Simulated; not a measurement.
Po4+, 80 electrons, occupied as [Kr] 4d10 4f14 5s2 5p5.75 5d10 6s2 5f0.25 (fractional occupations, a model configuration). All-electron calculation, Dirac Kohn-Sham, BLYP, spin-unpolarised, spherical densities, finite nucleus; open shells are shared between the two j in proportion to 2j + 1; Fermi nuclear charge, rms radius 5.5628 fm. Program: a radial shooting solver on a logarithmic mesh with Libxc functionals.

Normalised radial functions P(r) = r R(r) (large component), r in bohr:

```
   r/bohr * 5d5/2, o 6p1/2 (the largest magnitude, 1.05, reaches the edge; | marks zero, & curves that meet)
 0.001276                             &
 0.001485                             &
 0.001729                             &
 0.002013                             &
 0.002343                             &
 0.002728                             &
 0.003201                             &
 0.003726                             *o
 0.004338                             *o
  0.00505                             *o
 0.005879                             *o
 0.006844                             *o
 0.007968                             *o
 0.009276                             * o
   0.0108                             * o
  0.01257                             * o
  0.01464                             * o
  0.01704                             |* o
  0.01983                             |* o
  0.02309                             |* o
  0.02688                             | *o
  0.03129                             | *o
  0.03643                             |  &
  0.04241                             |  o*
  0.04937                             | o  *
  0.05748                             |o    *
  0.06692                            o|       *
  0.07853                          o  |        *
  0.09142                         o   |         *
   0.1064                        o    |        *
   0.1239                        o    |       *
   0.1442                         o   |     *
   0.1679                            o| *
   0.1955                          *  | o
   0.2276                     *       |    o
   0.2649                 *           |      o
   0.3084               *             |      o
    0.359                *            |    o
    0.418                    *        o
   0.4866                         o * |
   0.5665                    o        |     *
   0.6595                  o          |              *
   0.7677                   o         |                     *
   0.8938                       o     |                         *
     1.04                             |o                         *
    1.211                             |       o                *
     1.41                             |              o     *
    1.642                             |               *  o
    1.926                             |          *         o
    2.243                             |      *           o
    2.611                             |   *           o
    3.039                             | *        o
    3.538                             |*     o
    4.119                             *   o
    4.795                             * o
    5.583                             *o
    6.499                             &
    7.566                             &
    8.808                             &
```

5d5/2: eigenvalue -73.486 eV, 2 radial nodes at r = 0.179, 0.506 bohr, <r> = 1.17 bohr, 90 % of the charge inside 1.73 bohr. 6p1/2 (empty): eigenvalue -43.218 eV, 4 radial nodes at r = 0.0607, 0.179, 0.424, 1.02 bohr, <r> = 2.12 bohr, 90 % of the charge inside 3.03 bohr.

The calculation behind this took 0.17 s of wall time on one thread (processor not recorded).
